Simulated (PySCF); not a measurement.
Removing an electron from Au(CO)(vinyl)

Compound: Au(CO)(vinyl), C3H3AuO (singlet state).
Geometry (PBE0-D3(BJ)/def2-SVP, Å), atoms numbered from 1 in this order:
```xyz
8
C3H3AuO angstrom
Au    -0.103   -0.379    1.080
C     -0.113   -0.353    3.043
O     -0.118   -0.328    4.174
C     -0.095   -0.406   -0.940
C      0.175    0.640   -1.737
H     -0.331   -1.356   -1.442
H      0.424    1.633   -1.347
H      0.161    0.549   -2.831
```

Level: CAM-B3LYP/def2-SVPD (PySCF). Frontier orbitals with their largest atomic shares (Löwdin; up to four atoms above 4 %):

```json
{"orbital": "HOMO−3", "ε (eV)": "-10.93", "main atoms": "Au1 99 %"}
{"orbital": "HOMO−2", "ε (eV)": "-10.71", "main atoms": "Au1 59 %, C4 10 %, C2 10 %, C5 7 %"}
{"orbital": "HOMO−1", "ε (eV)": "-8.70", "main atoms": "Au1 37 %, C4 32 %, C5 12 %, H6 7 %"}
{"orbital": "HOMO", "ε (eV)": "-8.48", "main atoms": "?"}
{"orbital": "LUMO", "ε (eV)": "-1.10", "main atoms": "C2 38 %, O3 26 %, Au1 25 %, C5 5 %"}
{"orbital": "LUMO+1", "ε (eV)": "-1.02", "main atoms": "C2 40 %, O3 28 %, Au1 27 %"}
{"orbital": "LUMO+2", "ε (eV)": "1.55", "main atoms": "Au1 30 %, C5 18 %, C2 17 %, C4 16 %"}
```

**Question.** What vertical ionisation energy does ΔSCF give, and how far is −ε(HOMO) from it?

**Answer.** ΔSCF: 9.26 eV (893 kJ/mol; threshold wavelength 134 nm); ⟨S²⟩ of the doublet left behind is 0.752, against 0.75 for a pure doublet. −ε(HOMO) is 8.48 eV, 0.78 eV below it. In exact Kohn–Sham theory the two would be equal; CAM-B3LYP (range-separated hybrid) falls short of its own ΔSCF value by 8 %.

**Question.** On which atoms does the HOMO lie?

**Answer.** C5 (carbon bonded to C and 2 H) 40 %, C4 (carbon bonded to Au, C and H) 36 %, Au1 (gold bonded to 2 C) 9 %, H7 (hydrogen on carbon) 4 %. The HOMO−1 lies 0.22 eV lower.

**Question.** And the vertical electron affinity, the fundamental gap, Mulliken's electronegativity and the hardness (with the factor ½)?

**Answer.** EA = 0.27 eV by ΔSCF (−ε(LUMO) = 1.10 eV). IE − EA = 8.99 eV against an orbital gap of 7.38 eV; (IE + EA)/2 = 4.76 eV; (IE − EA)/2 = 4.50 eV.

**Question.** With α = 73.5 au, estimate the like-pair dispersion coefficient by London's formula C6 = (3/4)α²I.

**Answer.** I = 0.3402 Eh, so C6 ≈ 1380 au, a rough estimate.

**Question.** Shift the occupied levels rigidly so that −ε(HOMO) equals the ΔSCF value. What binding energies result?

**Answer.** The shift is +0.78 eV: HOMO 9.26, HOMO−1 9.48, HOMO−2 11.49, HOMO−3 11.71 eV. A rigid shift is only a rough guide to the deeper ionisations.

**Question.** How many of the 10 lowest singlet excitations (vertical TDDFT, same level) lie below the ionisation energy?

**Answer.** All 10; they run from 4.41 to 6.13 eV.

**Question.** What total energies stand behind the ΔSCF value?

**Answer.** E(N) = -326.78775 Eh and E(N − 1) = -326.44756 Eh at the same geometry, 0.34019 Eh apart. With one more electron, E(N + 1) = -326.79751 Eh.

Isolated species at its PBE0-D3(BJ)/def2-SVP geometry, gas phase. Atoms past krypton carry effective core potentials; spin–orbit coupling is left out.

These values come from a run that also computed excited states and ΔSCF ions. On Arm Neoverse V2, one thread, no GPU, on a shared host, this took 55 s wall.
